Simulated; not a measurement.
The cluster C₁₀, relaxed as a singlet with RKS PBE-D4/def2-SVP, starting from the GFN2-xTB geometry. Force threshold 0.02 eV/Å.

The restricted singlet is unstable towards broken spin symmetry in Hartree–Fock (as tested in another run); at PBE-D4/def2-SVP this wasn't settled. Another isomer (singlet) lies 4.16 eV lower at PBE0-D4/def2-TZVP; other spin states weren't run for this one.

Start:

```xyz
10

C    -1.4956    1.1604    0.0477
C    -0.1382    0.5281    0.9964
C    -0.3193    1.2834   -0.4873
C     1.4337    0.1514   -1.5067
C     0.0158   -1.1944    0.7848
C     1.5928   -1.0054   -0.9073
C    -1.1904   -0.8977    1.1333
C     0.6741    1.1703   -1.4047
C    -1.6349    0.4507    1.2854
C     1.0620   -1.6469    0.0584
```

| step | energy (eV) | largest force component (eV/Å) | SCF passes |
| --- | --- | --- | --- |
| 1 | -10333.1839 | 1.254 | 27 |
| 2 | -10333.3063 | 0.493 | 26 |
| 3 | -10333.3389 | 0.401 | 26 |
| 4 | -10333.3688 | 0.439 | 27 |
| 5 | -10333.5337 | 1.224 | 31 |
| 6 | -10333.8277 | 2.359 | 32 |
| 7 | -10334.1260 | 2.256 | 32 |
| 8 | -10334.4831 | 1.797 | 38 |
| 9 | -10334.8427 | 1.783 | 30 |
| 10 | -10334.8679 | 2.732 | 24 |
| 11 | -10334.9697 | 1.079 | 31 |
| 12 (rejected) | -10334.6855 | 5.210 | 30 |
| 13 | -10335.0920 | 0.401 | 30 |
| 14 | -10335.1143 | 0.818 | 30 |
| 15 | -10335.1338 | 0.186 | 24 |
| 16 (rejected) | -10335.1286 | 0.333 | 24 |
| 17 | -10335.1367 | 0.080 | 24 |
| 18 | -10335.1371 | 0.034 | 24 |
| 19 | -10335.1373 | 0.026 | 25 |
| 20 | -10335.1373 | 0.017 | 26 |

Force components are those of the run's own axes.

End:

```xyz
10

C    -1.441    0.869   -0.132
C    -0.425    1.340    0.940
C    -0.222    1.481   -0.436
C     1.337    0.180   -1.349
C    -0.081   -1.861    0.889
C     1.538   -1.091   -0.987
C    -0.897   -0.924    1.261
C     0.817    1.359   -1.369
C    -1.452    0.306    1.247
C     0.828   -1.658   -0.063
```

Bonds lost: C2–C5, C2–C7 (atoms count from 1).

No frequencies were taken in this run, so the end may be a saddle point.

Run time 24 s (4 threads of Arm Neoverse V2 on a shared host).
